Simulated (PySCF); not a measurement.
Computed data sheet: `[F][Ti]([F])[F]` [radical]

TiF₃ (doublet state).
Z-matrix (Å and degrees, PBE0-D3(BJ)/def2-SVP geometry), rows numbered from 1:
```
Ti
F   1  1.7540
F   1  1.7545  2  119.70
F   1  1.7546  2  120.10  3   179.68
```

**PBE0-D3(BJ)/def2-SVP geometry optimisation, gas phase (PySCF)**

- Point group: D3h
- Rotational constants A, B, C: 5.781, 5.743, 2.881 GHz
- Dipole moment: 0.00 D by symmetry (numerical residue 0.02 D)

**UKS PBE0, IGLO-III on F, def2-TZVP with a decontracted core on Ti, non-relativistic, mean-field spin-orbit, GIAO (PySCF)**

* Isotropic g value: 1.9690
* Principal g values: 1.9529, 1.9532, 2.0009
* Spin squared ⟨S²⟩: 0.752
* Largest Mulliken spin population: 1.03 on Ti1
* Largest isotropic hyperfine couplings (means over sets of like nuclei): 47Ti -194.2 (Ti1), 19F -16.3 (F2/F3/F4) MHz

Monoisotopic mass from the formula: 104.9432 u.

The rotational constants are those of an oblate symmetric top; the small spread among constants that symmetry makes equal is optimisation noise. g_iso is shifted by -33 ppt from the free-electron value 2.002319; the principal values span 0.0480. With B = h/(8π²I), that is 505.379 GHz u Å² over I, the principal moments of inertia are 87.4, 88.0 and 175.4 u Å² (most abundant isotopes). At 9.50 GHz, hν = g·μB·B₀ (B₀ the magnetic field) puts the centre of the isotropic spectrum, to first order, at 344.7 mT.

For the EPR job (PBE0), the run took 72 s (grids of density and orbitals included) on one thread of an Intel Xeon 6975P-C, shared host with 192 logical CPUs at a one-minute load of 140, and the process peaked at 0.79 GiB of memory.
